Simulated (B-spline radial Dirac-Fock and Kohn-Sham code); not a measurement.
These are calculated numbers from a B-spline atomic structure program; the model is a relativistic central-field model (Hartree-Slater potential of the initial state, Latter tail, multipole expansion of the photon field, Dirac-Fock thresholds). Kinetic energies are from the vacuum level. Open shells are spread statistically over j, without multiplet splitting. Without correlation, outer binding energies are uncertain by a few eV, most for open f shells.

Q: A free atom or ion in its tabulated ground configuration is ionised with 2000 eV photons and gives these photoelectron lines. Identify it and assign the lines.

```
kinetic energy (eV)  relative cross section
              80.01                     8.1
              271.0                     7.0
              604.3                    35.3
              905.3                    50.4
              965.1                    75.3
             1363.2                    79.2
             1379.0                   100.0
             1481.1                     3.1
             1561.0                     2.9
             1645.2                    10.2
             1765.7                    11.2
             1778.6                    16.2
             1855.8                    0.79
             1884.4                    0.66
             1902.1                     2.1
             1907.4                     4.0
             1909.4                     5.0
```

A: Cf⁶⁺, [Rn] 5f6. Binding energies are hν less the kinetic energy: 4s 1920.0 eV, 4p1/2 1729.0 eV, 4p3/2 1395.7 eV, 4d3/2 1094.7 eV, 4d5/2 1034.9 eV, 4f5/2 636.8 eV, 4f7/2 621.0 eV, 5s 518.9 eV, 5p1/2 439.0 eV, 5p3/2 354.8 eV, 5d3/2 234.3 eV, 5d5/2 221.4 eV, 6s 144.2 eV, 6p1/2 115.6 eV, 6p3/2 97.89 eV, 5f5/2 92.61 eV, 5f7/2 90.63 eV.
